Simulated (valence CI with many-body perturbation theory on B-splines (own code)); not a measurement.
Results of a calculation; reference values are marked as such.
**Bk XVI: magnetic and hyperfine properties of the levels**

Method: valence CI with perturbative core correlation (CI+MBPT): four valence electrons over a frozen Dirac-Fock core [Xe] 4f14 5d10, radial functions for each j: 8 s, 8 p, 9 d, 9 f, 6 g, 3 h, 2 i, with the one-electron correlation potential Σ1, the two-electron term Σ2, the three-electron term Σ3, Breit, model QED; selected CI, second order for the rest (own B-spline code, finite nucleus).

No measured spectrum was set against this ion. As an estimate, terms of the open shell hold to a few per cent of their energy, and close levels can change places; configurations with another count of f electrons can be misplaced by thousands of cm⁻¹. Core correlation moves these levels by up to 31000 cm⁻¹, and in measured spectra 5 to 20 % of such shifts remained as error; rates that hang on mixing are uncertain with them.

A/g_I is the dipole constant over the nuclear g factor μ/I (μ in nuclear magnetons, uniformly magnetised nucleus), B/Q the quadrupole constant per barn. Both hold the static response of the core; the bare values leave it out. Large factors of s and p1/2 electrons are usually good to 5 to 10 %; those of open d and f shells near neutrality can be off by tens of per cent, and small factors of p3/2, d and f electrons come from cancelling terms and can be off by a factor of two or in sign, in half-filled shells by more. B is blank for J = 1/2, where it vanishes, and for nearly pure S terms. Energies count from the lowest level. Levels with J = 0 are left out.

Levels are named by their leading jj configuration (3d3/2^4 stands for four electrons in 3d with j = 3/2), which in mixed levels can hold well under half, so a name can repeat and another be missing. Letters in brackets count levels of one name in rising energy.

| Level | E (eV) | g | A/g_I (MHz) | A/g_I bare | B/Q (MHz/b) | B/Q bare |
| --- | --- | --- | --- | --- | --- | --- |
| (5f5/2 6s^2 6p1/2) J=3 | 2.502 | 0.828 | 27500 | 26200 | 1580 | 921 |
| (5f5/2 6s^2 6p1/2) J=2 | 3.458 | 0.866 | -23100 | -21300 | 356 | 50.3 |
| (5f7/2 6s^2 6p1/2) J=3 | 5.255 | 1.188 | -18200 | -16700 | 774 | 5.24 |
| (5f7/2 6s^2 6p1/2) J=4 | 5.404 | 1.081 | 18500 | 17800 | 311 | -440 |
| (5f5/2^2 6s^2) J=4 | 7.217 | 0.830 | 2300 | 2340 | 2470 | 1800 |
| (5f5/2^2 6s^2) J=2 | 8.391 | 0.731 | 770 | 574 | -895 | -708 |
| (5f5/2 5f7/2 6s^2) J=5 | 9.137 | 1.032 | 1120 | 1420 | 3140 | 2170 |
| (5f5/2 5f7/2 6s^2) J=3 | 9.907 | 1.083 | 860 | 1190 | -661 | -558 |
| (5f5/2 5f7/2 6s^2) J=4 | 10.089 | 1.097 | 1960 | 2370 | 294 | -1.19 |
| (5f7/2^2 6s^2) J=6 | 10.708 | 1.142 | 969 | 1470 | 4130 | 2740 |
| (5f5/2 5f7/2 6s^2) J=2 | 11.592 | 1.149 | 1190 | 1560 | -1460 | -1090 |
| (5f7/2^2 6s^2) J=4 | 12.134 | 1.128 | 1040 | 1350 | -454 | -348 |
| (5f5/2 5f7/2 6s^2) J=1 | 12.405 | 1.500 | 316 | 831 | 1110 | 779 |
| (5f5/2 5f7/2 6s^2) J=6 | 12.925 | 1.022 | 1130 | 1280 | 6330 | 4470 |
| (5f7/2^2 6s^2) J=2 | 14.133 | 1.285 | 762 | 1550 | -2240 | -1520 |
| (6s^2 6p1/2 6p3/2) J=1 | 22.905 | 1.500 | -29900 | -29100 | 10900 | 9860 |
| (6s^2 6p1/2 6p3/2) J=2 | 23.856 | 1.146 | 42500 | 39600 | 16200 | 14700 |
| (5f5/2 6s^2 6p3/2) J=3 | 26.091 | 0.974 | 3400 | 3180 | -2380 | -2430 |
| (5f5/2 6s^2 6p3/2) J=2 | 27.260 | 0.956 | 3760 | 3680 | -11000 | -10100 |
| (5f5/2 6s^2 6p3/2) J=4 | 27.294 | 1.103 | 3590 | 3460 | 17300 | 15200 |
| (5f5/2 6s^2 6p3/2) J=1 | 27.902 | 0.497 | -3760 | -2510 | 2970 | 2550 |
| (5f7/2 6s^2 6p3/2) J=3 | 28.916 | 1.170 | 899 | 1270 | -13600 | -12800 |
| (5f7/2 6s^2 6p3/2) J=5 | 29.086 | 1.199 | 3160 | 3050 | 24900 | 21700 |
| (5f7/2 6s^2 6p3/2) J=4 | 29.405 | 1.104 | 2880 | 2780 | 4060 | 3090 |
| (5f5/2 6s 6p1/2^2) J=2 | 29.892 | 0.613 | -73200 | -68500 | -284 | -543 |
| (5f5/2 6s 6p1/2^2) J=3 | 30.513 | 1.090 | 71500 | 67400 | -610 | -986 |
| (5f5/2^2 6s 6p1/2) J=4 | 30.989 | 0.707 | -23300 | -21800 | 2970 | 2280 |
| (5f7/2 6s^2 6p3/2) J=2 | 31.140 | 1.047 | -797 | 96.8 | 7290 | 6120 |
| (5f5/2^2 6s 6p1/2) J=2 [a] | 32.572 | 0.587 | -32600 | -30900 | -320 | -227 |
| (5f7/2 6s 6p1/2^2) J=4 | 32.602 | 1.258 | 55600 | 52700 | -188 | -841 |
| (5f5/2^2 6s 6p1/2) J=5 | 32.720 | 0.956 | 35600 | 33700 | -1550 | -1910 |
| (5f5/2^2 6s 6p1/2) J=3 [a] | 33.497 | 0.834 | -54900 | -51200 | -1850 | -2160 |
| (5f5/2 5f7/2 6s 6p1/2) J=3 [a] | 33.779 | 0.996 | 13500 | 13000 | -2100 | -1860 |
| (5f5/2 5f7/2 6s 6p1/2) J=4 [a] | 34.073 | 1.000 | 9070 | 8840 | 2300 | 1700 |
| (5f7/2 6s 6p1/2^2) J=3 | 34.152 | 0.841 | -58800 | -55100 | -1610 | -1970 |
| (5f5/2 5f7/2 6s 6p1/2) J=5 [a] | 34.166 | 1.094 | 30500 | 29200 | -786 | -1270 |
| (5f5/2^2 6s 6p1/2) J=1 [a] | 34.231 | 0.378 | -148000 | -140000 | -574 | -523 |

Timing: the calculation behind this took 15 min on one thread of Arm Neoverse N1. The host was shared with other jobs, which can slow a run.
